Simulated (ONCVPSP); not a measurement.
**Plane-wave convergence, ONCV potential for cobalt (Co)**

```json
{
  "Element": "cobalt",
  "Generator": "ONCVPSP 4.0.1",
  "Type": "optimised norm-conserving Vanderbilt (ONCV)",
  "Functional": "PBE",
  "Relativity": "scalar-relativistic",
  "Frozen core": "[Ne] 3s2",
  "Valence charge": "15",
  "Reference configuration": "3p6 3d8 4s1",
  "Partial waves": "4s: rc 1.90 bohr, ncon 4, nbas 8, qcut 4 1/bohr, 2 projectors, debl 0.4 Ha; 3p: rc 1.15 bohr, ncon 4, nbas 9, qcut 12.1 1/bohr, 2 projectors, debl 2.9 Ha; 3d: rc 1.60 bohr, ncon 5, nbas 10, qcut 12 1/bohr, 2 projectors, debl 2 Ha",
  "Local potential": "polynomial inside 0.90 bohr (lpopt 5, dvloc0 1 Ha)",
  "Core correction": "Teter function fitted to the true core (icmod 2), fcfact 0.5"
}
```

Question: For each optimised wave give the share of its norm inside rc, the residual kinetic energy above qcut (Ha) and the cutoffs (Ha) for errors of 10, 1, 0.1 and 0.01 mHa per electron.

Answer:

```
         wave  norm inside rc  residual KE  10 mHa  1 mHa  0.1 mHa  0.01 mHa
           4s           0.152      5.2e-05     2.7    4.6      6.4      43.5
s projector 2           0.094      6.5e-05     3.2    5.5      7.6      50.1
           3p           0.845      1.5e-08    29.8   38.4     46.0      52.1
p projector 2           0.024      2.5e-08    19.8   29.2     37.4      44.2
           3d           0.789      9.6e-06    42.0   50.7     58.1      71.1
d projector 2           0.104      3.2e-07    40.4   50.4     58.2      64.4
```

The occupied waves need 51 Ha and 58 Ha for 1 and 0.1 mHa. Note: ghosts flagged at negative energy: s at -76.7 eV; GHOST(+) flagged for s at 391.0 eV. A true bound ghost makes a file unfit for plane-wave use. 1 of 4 tests not solved or not reliable.

Run time: the ONCVPSP run behind this needed 4.9 s of wall time on one thread (processor not recorded).
